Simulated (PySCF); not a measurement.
H$_{3}$F$_{2}$InS (SMILES S.[F][InH][F]), singlet, at a GFN2-xTB geometry (such geometries of metal compounds can be far from the true shape) (all electrons, no relativity); CASCI(2,2)+NEVPT2/STO-3G in PySCF.

PySCF was given this input:
```python
from pyscf import gto, scf, mcscf, mrpt
import numpy

mol = gto.Mole()
mol.atom = '''
    In    0.155728   -0.530940   -0.304319
    H    -0.002521   -2.162167   -0.560124
    F     1.798747    0.173822    0.539376
    F    -0.535119    0.743340   -1.648552
    S    -1.115450    1.037241    1.459845
    H     0.114644    1.495232    1.696606
    H    -1.268240    1.832688    0.400195
'''
mol.basis = 'sto-3g'
mol.charge = 0
mol.spin = 0
mol.verbose = 4
mol.build()

mf = scf.RHF(mol)
mf.kernel()
mc = mcscf.CASCI(mf, 2, 2)
mc.fix_spin_(ss=0.0)
mc.kernel()
occ = numpy.linalg.eigvalsh(mc.fcisolver.make_rdm1(mc.ci, mc.ncas, mc.nelecas))[::-1]
ss = mc.fcisolver.spin_square(mc.ci, mc.ncas, mc.nelecas)[0]
print('natural occupations', occ.round(4), ' <S^2>', round(ss, 4))
e2 = mrpt.NEVPT(mc).kernel()
print('E(NEVPT2) = %.10f' % (mc.e_tot + e2))
```

Output, abridged:

```
PySCF version 2.14.0

[INPUT] verbose = 4
[INPUT] num. atoms = 7
[INPUT] num. electrons = 86
[INPUT] charge = 0
[INPUT] spin (= nelec alpha-beta = 2S) = 0
[INPUT] symmetry False subgroup None
[INPUT] Mole.unit = angstrom
[INPUT] Symbol           X                Y                Z      unit          X                Y                Z       unit  Magmom
[...]
nuclear repulsion = 510.904453674801
number of shells = 25
number of NR pGTOs = 147
number of NR cGTOs = 49
basis = sto-3g
ecp = {}

******** <class 'pyscf.scf.hf.RHF'> ********
method = RHF
initial guess = minao
damping factor = 0
level_shift factor = 0
DIIS = <class 'pyscf.scf.diis.CDIIS'>
diis_start_cycle = 1
diis_space = 8
diis_damp = 0
SCF conv_tol = 1e-09
SCF conv_tol_grad = None
SCF max_cycles = 50
direct_scf = True
direct_scf_tol = 1e-13
Set gradient conv threshold to 3.16228e-05
Initial guess from minao.
init E= -6257.6959998188
[...]
cycle= 1 E= -6273.6620206452  delta_E=  -16  |g|= 0.549  |ddm|=  2.9
[...]
cycle= 2 E= -6273.85198021195  delta_E= -0.19  |g|= 0.135  |ddm|= 1.39
[...]
cycle= 3 E= -6273.86351661028  delta_E= -0.0115  |g|= 0.0386  |ddm|= 0.303
[...]
cycle= 4 E= -6273.86493464379  delta_E= -0.00142  |g|= 0.01  |ddm|= 0.124
[...]
cycle= 5 E= -6273.86504753965  delta_E= -0.000113  |g|= 0.00199  |ddm|= 0.0395
[...]
cycle= 6 E= -6273.86505228245  delta_E= -4.74e-06  |g|= 0.000327  |ddm|= 0.0082
[...]
cycle= 7 E= -6273.86505239499  delta_E= -1.13e-07  |g|= 7.77e-05  |ddm|= 0.00117
[...]
cycle= 8 E= -6273.86505240162  delta_E= -6.63e-09  |g|= 2.31e-05  |ddm|= 0.00028
[...]
cycle= 9 E= -6273.86505240229  delta_E= -6.68e-10  |g|= 6.14e-06  |ddm|= 9.51e-05
[...]
Extra cycle  E= -6273.86505240226  delta_E= 2.27e-11  |g|= 3.23e-06  |ddm|= 1.62e-05
converged SCF energy = -6273.86505240226

******** <class 'pyscf.mcscf.casci.CASCI'> ********
CAS (1e+1e, 2o), ncore = 42, nvir = 5
natorb = False
canonicalization = True
sorting_mo_energy = False
******** <class 'pyscf.fci.addons.SpinPenaltyFCISolver'> ********
max. cycles = 200
conv_tol = 1e-08
davidson only = True
linear dependence = 1e-12
level shift = 0.001
max iter space = 12
nroots = 1
pspace_size = 400
spin = None
Density matrix diagonal elements [1.99971514e+00 2.84863052e-04]
CASCI converged
CASCI E = -6273.86517956955  E(CI) = -0.948142798598383  S^2 = 0.0000000
natural occupations [1.9997e+00 3.0000e-04]  <S^2> 0.0

******** <class 'pyscf.mrpt.nevpt2.NEVPT'> ********
NEVPT2 (1e+1e, 2o), ncore = 42, nvir = 5
root = 0
Natural occ [1.99971529e+00 2.84708056e-04]
Natural orbital (expansion on meta-Lowdin AOs) in CAS space
               #1        #2
0 In 1s          0.00005   0.00029
0 In 2s          0.00006  -0.00146
0 In 3s         -0.00039   0.00412
0 In 4s         -0.00335  -0.00731
0 In 5s          0.00839   0.32854
0 In 2px         0.00021   0.00068
0 In 2py         0.00061  -0.00009
0 In 2pz        -0.00006  -0.00075
0 In 3px        -0.00019  -0.00204
0 In 3py        -0.00063   0.00038
0 In 3pz         0.00004   0.00228
0 In 4px         0.00496   0.01625
0 In 4py         0.01569  -0.00315
0 In 4pz        -0.00121  -0.01815
0 In 5px        -0.11138  -0.55117
0 In 5py        -0.31260   0.06315
0 In 5pz         0.03744   0.60438
0 In 3dxy        0.00052   0.00024
0 In 3dyz        0.00166  -0.00084
0 In 3dz^2      -0.00152   0.00048
0 In 3dxz       -0.00213   0.00005
0 In 3dx2-y2    -0.00321   0.00112
0 In 4dxy       -0.02818  -0.01032
0 In 4dyz       -0.08449   0.03390
0 In 4dz^2       0.07781  -0.01908
0 In 4dxz        0.11157  -0.00141
0 In 4dx2-y2     0.16430  -0.04458
1 H 1s           0.40555  -0.18827
2 F 1s          -0.00019   0.00026
2 F 2s           0.04821  -0.01003
2 F 2px          0.26939   0.11984
2 F 2py          0.49645   0.00309
2 F 2pz         -0.02646  -0.10283
3 F 1s          -0.00019   0.00026
3 F 2s           0.04822  -0.01003
3 F 2px          0.14203   0.09643
3 F 2py          0.52753   0.00880
3 F 2pz         -0.14586  -0.12477
4 S 1s           0.00000  -0.00026
4 S 2s          -0.00024   0.00401
4 S 3s          -0.00426  -0.08244
4 S 2px         -0.00129   0.00266
4 S 2py          0.00155  -0.00860
4 S 2pz          0.00178  -0.00508
4 S 3px          0.07058  -0.06447
4 S 3py         -0.10085   0.29815
4 S 3pz         -0.10154   0.14638
5 H 1s           0.01734  -0.06237
6 H 1s           0.01734  -0.06237
<CAS-nat-orb|mo-hf>  43     43       0.99999996
<CAS-nat-orb|mo-hf>  44     44       0.99999996
Sr    (-1)',   E = -0.00034150786943
Si    (+1)',   E = -0.00025543144860
Sijrs (0)  ,   E = -0.05805853994160
Sijr  (+1) ,   E = -0.01363986659104
Srsi  (-1) ,   E = -0.01201740393080
Srs   (-2) ,   E = -0.00210406183537
Sij   (+2) ,   E = -0.00250681679595
Sir   (0)' ,   E = -0.00405971136769
Nevpt2 Energy = -0.092983339780469
E(NEVPT2) = -6273.9581629093
```
